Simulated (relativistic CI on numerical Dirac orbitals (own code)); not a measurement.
# Calculated levels, U³⁶⁺

Computed by Dirac-Coulomb-Breit CI, separate exchange-only KLI orbitals for each configuration, QED by a radiative potential, unscaled Slater integrals (own radial code, finite nucleus).

Configuration list (outside the closed core [Ar] 3d10): 4s2.4p6.4d10.4f10, 4s2.4p6.4d9.4f11, 4s2.4p6.4d10.4f9.5s, 4s2.4p6.4d8.4f12, 4s2.4p6.4d10.4f8.5s2, 4s2.4p5.4d10.4f11, 4s.4p6.4d10.4f11, 4s2.4p4.4d10.4f12, 4s2.4p6.4d10.4f9.6s, 4p6.4d10.4f12, 4s.4p6.4d9.4f12, 4s.4p5.4d10.4f12, 4p6.4d10.4f11.5s. Levels of other configurations are missing.

The lowest level is 4s2.4p6.4d10.4f10 5I_8, with 62 % of that term; Hund's rules for 4s2.4p6.4d10.4f10 give 5I with J = 8, in agreement.

```csv
No.,Configuration,Term,J,E (cm⁻¹),%,Next component (%),Landé g
1,4s2.4p6.4d10.4f10,5I,8,0,62,31 3K,1.190
2,4s2.4p6.4d10.4f10,3G,5,46116,47,22 5F,1.182
3,4s2.4p6.4d10.4f10,3D,2,53868,30,24 3P,1.200
4,4s2.4p6.4d10.4f10,3H,6,70457,47,23 5G,1.161
5,4s2.4p6.4d10.4f10,3F,4,84229,47,24 5F,1.198
6,4s2.4p6.4d10.4f10,5I,7,85887,81,16 3K,1.143
7,4s2.4p6.4d10.4f10,3F,4,91902,35,25 1G,1.093
8,4s2.4p6.4d10.4f10,5I,8,117205,31,23 3K,1.094
9,4s2.4p6.4d10.4f10,1D,2,119119,24,20 5S,1.293
10,4s2.4p6.4d10.4f10,5F,5,126935,34,27 5I,1.117
11,4s2.4p6.4d10.4f10,3G,4,132222,35,25 5F,1.062
12,4s2.4p6.4d10.4f10,5G,6,134491,51,31 5I,1.210
13,4s2.4p6.4d10.4f10,5F,3,140193,50,27 3D,1.228
14,4s2.4p6.4d10.4f10,3D,1,141320,51,30 5F,0.523
15,4s2.4p6.4d10.4f10,3F,2,146008,38,28 5S,1.171
16,4s2.4p6.4d10.4f10,3L,9,147623,81,19 3M,1.087
17,4s2.4p6.4d10.4f10,5G,5,152509,47,26 5F,1.242
18,4s2.4p6.4d10.4f10,3I,7,159254,40,33 3K,1.048
19,4s2.4p6.4d10.4f10,5D,4,166073,31,18 5I,1.117
20,4s2.4p6.4d10.4f10,3F,3,166535,41,31 5G,1.044
21,4s2.4p6.4d10.4f10,3M,10,170349,88,12 1N,1.082
22,4s2.4p6.4d10.4f10,3K,6,179942,31,26 3H,1.000
23,4s2.4p6.4d10.4f10,3P,0,181447,59,25 5D,
24,4s2.4p6.4d10.4f10,3I,5,186275,26,25 1H,1.001
25,4s2.4p6.4d10.4f10,5D,3,188876,38,35 3F,1.266
26,4s2.4p6.4d10.4f10,3H,4,197642,35,34 1G,0.977
27,4s2.4p6.4d10.4f10,3H,6,198393,50,34 5I,1.113
28,4s2.4p6.4d10.4f10,3P,2,199290,28,18 5D,1.171
29,4s2.4p6.4d10.4f10,3I,6,200183,28,25 1I,1.045
30,4s2.4p6.4d10.4f10,1L,8,201707,41,27 3L,1.024
31,4s2.4p6.4d10.4f10,1K,7,214891,47,30 3K,1.035
32,4s2.4p6.4d10.4f10,3P,1,215501,52,34 5D,1.315
33,4s2.4p6.4d10.4f10,5I,5,218113,31,28 5G,1.108
34,4s2.4p6.4d10.4f10,3F,2,219917,62,11 1D,0.818
35,4s2.4p6.4d10.4f10,3G,3,223145,41,33 3F,0.943
36,4s2.4p6.4d10.4f10,1G,4,225562,29,24 3G,1.022
37,4s2.4p6.4d10.4f10,5F,2,231252,55,32 1D,1.009
38,4s2.4p6.4d10.4f10,3K,8,234105,36,33 3M,1.021
39,4s2.4p6.4d10.4f10,1G,4,234610,28,16 5I,1.011
40,4s2.4p6.4d10.4f10,3I,7,239648,48,25 3L,1.047
41,4s2.4p6.4d10.4f10,3H,5,241001,53,22 3G,1.046
42,4s2.4p6.4d10.4f10,3G,3,243824,34,21 3D,1.019
43,4s2.4p6.4d10.4f10,3P,1,247491,38,34 5D,1.083
44,4s2.4p6.4d10.4f10,5S,2,248482,27,23 1D,1.195
45,4s2.4p6.4d10.4f10,5G,4,249656,55,24 3F,1.180
46,4s2.4p6.4d10.4f10,3G,4,255742,31,17 3F,1.152
47,4s2.4p6.4d10.4f10,3M,9,255894,81,19 3L,1.024
48,4s2.4p6.4d10.4f10,3P,0,257085,74,24 5D,
49,4s2.4p6.4d10.4f10,3K,6,259283,50,40 3H,0.995
50,4s2.4p6.4d10.4f10,3F,2,271778,37,15 3D,0.921
51,4s2.4p6.4d10.4f10,5D,3,271950,45,17 3G,1.222
52,4s2.4p6.4d10.4f10,3K,7,276495,48,35 3L,0.979
53,4s2.4p6.4d10.4f10,3I,5,276593,43,29 3H,0.987
54,4s2.4p6.4d10.4f10,1L,8,276899,41,40 3K,1.047
55,4s2.4p6.4d10.4f10,3F,4,284888,38,31 3G,1.051
56,4s2.4p6.4d10.4f10,3I,6,286638,63,23 3H,1.058
57,4s2.4p6.4d10.4f10,3H,5,293594,45,26 3G,1.062
58,4s2.4p6.4d10.4f10,3G,3,295623,45,34 3F,0.963
59,4s2.4p6.4d10.4f10,1I,6,298223,50,19 3I,1.017
60,4s2.4p6.4d10.4f10,3H,4,299671,27,27 3F,1.032
61,4s2.4p6.4d10.4f10,5D,2,301226,44,29 3P,1.338
62,4s2.4p6.4d10.4f10,1N,10,306556,88,12 3M,1.007
63,4s2.4p6.4d10.4f10,3D,2,309036,39,25 3F,1.026
64,4s2.4p6.4d10.4f10,3F,3,312197,54,29 3G,0.995
65,4s2.4p6.4d10.4f10,1L,8,316104,41,28 3K,1.002
66,4s2.4p6.4d10.4f10,3H,5,318139,50,16 3G,1.046
67,4s2.4p6.4d10.4f10,3K,6,319544,53,36 3H,0.999
68,4s2.4p6.4d10.4f10,3H,4,321844,41,31 3G,0.934
69,4s2.4p6.4d10.4f10,3D,1,324190,61,33 3P,0.818
70,4s2.4p6.4d10.4f10,3G,5,333952,54,32 3H,1.116
```

Energies count from the lowest computed level.

The mean weight of the leading LS term, summed over parents, in these 70 levels is 46 %, and that of the leading jj configuration (from the same eigenvectors) 79 %, so the LS labels are nominal.

At this charge energies of transitions that change n are usually good to better than 1 %, and those within a shell (Δn = 0) to a few per cent. Terms inside the open d or f shell come out too wide with unscaled integrals, by 10 to 20 % near the neutral atom and by less at high charge.

LS names give the leading component of a level, which can be under half, so a name can repeat, a term be missing and a line seem to break the LS rules.

Cost: the calculation behind this took 3 s on one thread (processor not recorded).
